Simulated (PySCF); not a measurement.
## Predicted spectroscopic data

- structure optimised with GFN2-xTB
- shieldings: GIAO PBE0/pcSseg-1
- program: PySCF
- a single conformation, relativity neglected, equivalent nuclei averaged, isolated molecule

Scale: 1H (31.72 ppm), 13C (186.93 ppm) vs TMS (reference shieldings calculated alike). Where no couplings were computed, multiplicities follow the n + 1 count of equivalent neighbours, and m marks all less simple cases (inequivalent or close neighbours, rings, F or P nearby). Shifts are as computed. Against solution values, carbons near 30 ppm lie about +3 ppm off and those near 130 ppm about +5 ppm. Of 1211 compounds with measured shifts, 218 miss one by over three times the rms of a fit or turn the order of signals round; such compounds aren't used in these exercises.

**1.** SMILES C(/C=N/N=C(\C=C)CC)C, C₈H₁₄N₂. 1H NMR (400 MHz, computed): δ 6.39 (m, 1H), 6.36 (t, 1H), 5.68 (m, 1H), 5.67 (m, 1H), 2.48 (q, 2H), 2.34 (m, 2H), 1.22 (t, 3H), 1.18 (t, 3H). 13C{1H} NMR (computed): δ 139.1 (C), 132.2 (CH), 130.8 (CH), 124.4 (CH2), 33.3 (CH2), 31.0 (CH2), 17.2 (CH3), 14.7 (CH3).

**2.** `n1(C(C)(C)C)ncc(C)c1`, C₈H₁₄N₂. 1H NMR (400 MHz, computed): δ 7.36 (m, 1H), 7.32 (m, 1H), 2.30 (s, 3H), 1.53 (s, 9H). 13C{1H} NMR (computed): δ 140.2, 128.4, 123.7, 56.8, 32.5, 11.6.

**3.** SMILES CO[C@@H](C)OC=C=O, C₅H₈O₃. 1H NMR (400 MHz, computed): δ 6.70 (s, 1H), 4.04 (q, 1H), 3.69 (s, 3H), 1.29 (d, 3H). 13C{1H} NMR (computed): δ 254.8 (C), 106.1 (CH), 79.4 (CH), 58.1 (CH3), 21.2 (CH3).

Cost: 3 timed runs behind this (PBE0/pcSseg-1 NMR shielding; inputs of 16 to 24 atoms) needed 36 to 64 s of wall time each, on one thread of Arm Neoverse V1 (where recorded). Some hosts were shared with other jobs.
